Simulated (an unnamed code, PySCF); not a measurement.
System: SnH2 (charge +2, singlet). 
Coordinates optimised at B3LYP-D3(BJ)/def2-TZVP (unnamed code):
SMILES: [H][H+2].[Sn]
```xyz
3

Sn     0.0002    -0.0006    -0.0940
H      0.3816     0.0404     2.3510
H     -0.3914    -0.0091     2.3498
```
Charge +2, spin multiplicity 1.

Total electronic energies in hartree. Valence correlation only, unless marked. Spin-orbit coupling is left out. The frozen core is the preceding noble-gas configuration, with the filled d and f shells of earlier blocks. Past Kr the def2 sets carry scalar-relativistic core potentials. STO-3G rows are all-electron and non-relativistic. CBS(X,Y): correlation extrapolated as X^-3; Hartree-Fock from the larger set. [CCSD(T)-MP2]/basis is that difference in the basis named.

```json
[
 {"level": "HF/def2-SVP", "program": "unnamed code", "energy (Eh)": "-213.72102"},
 {"level": "HF/def2-SVPD", "program": "unnamed code", "energy (Eh)": "-213.72291"},
 {"level": "RI-HF/def2-TZVPP", "program": "unnamed code", "energy (Eh)": "-213.72976"},
 {"level": "PBE-D3(BJ)/def2-TZVPD", "program": "unnamed code + dftd3", "energy (Eh)": "-214.65361"},
 {"level": "revPBE-D4/def2-TZVPD", "program": "unnamed code + dftd4", "energy (Eh)": "-214.71886"},
 {"level": "PBE0/STO-3G", "program": "unnamed code", "energy (Eh)": "-5965.45756"},
 {"level": "PBE0-D3(BJ)/def2-TZVPD", "program": "unnamed code + dftd3", "energy (Eh)": "-214.65945"},
 {"level": "PBE0-D4/def2-TZVP", "program": "unnamed code + dftd4", "energy (Eh)": "-214.65872"},
 {"level": "PBE0/def2-TZVP", "program": "unnamed code", "energy (Eh)": "-214.65831"},
 {"level": "PBE0/def2-TZVPD", "program": "unnamed code", "energy (Eh)": "-214.65850"},
 {"level": "BHLYP-D3(BJ)/def2-TZVPD", "program": "unnamed code + dftd3", "energy (Eh)": "-214.59417"},
 {"level": "TPSSh-D3(BJ)/def2-TZVPD", "program": "PySCF + dftd3", "energy (Eh)": "-214.58912"},
 {"level": "CAM-B3LYP-D3(BJ)/def2-TZVPD", "program": "unnamed code + dftd3", "energy (Eh)": "-214.63488"},
 {"level": "LC-wPBE-D4/def2-TZVPD", "program": "unnamed code + dftd4", "energy (Eh)": "-214.67739"},
 {"level": "wB97M-V/def2-TZVPD", "program": "unnamed code", "energy (Eh)": "-214.60171"},
 {"level": "SCS-MP2/def2-SVPD", "program": "unnamed code", "energy (Eh)": "-213.78407"},
 {"level": "SCS-MP2/def2-QZVPP", "program": "unnamed code", "energy (Eh)": "-213.80551"},
 {"level": "SCS-MP2/def2-QZVPPD", "program": "unnamed code", "energy (Eh)": "-213.80555"},
 {"level": "CCSD/def2-TZVPP", "program": "unnamed code", "energy (Eh)": "-213.80672"},
 {"level": "CCSDT/def2-SVP", "program": "unnamed code", "energy (Eh)": "-213.79070"},
 {"level": "RI-MP2/CBS(def2-TZVPP,def2-QZVPP)+[CCSD(T)-MP2]/def2-SVP", "program": "unnamed code", "energy (Eh)": "-213.8153"},
 {"level": "RI-MP2/CBS(def2-TZVPPD,def2-QZVPPD)+[CCSD(T)-MP2]/def2-TZVPPD", "program": "unnamed code", "energy (Eh)": "-213.8139"},
 {"level": "CCSD(T)/CBS(def2-TZVPPD,def2-QZVPPD)", "program": "unnamed code", "energy (Eh)": "-213.8121"}
]
```

Totals of different functionals don't rank their quality; only differences between species are comparable.
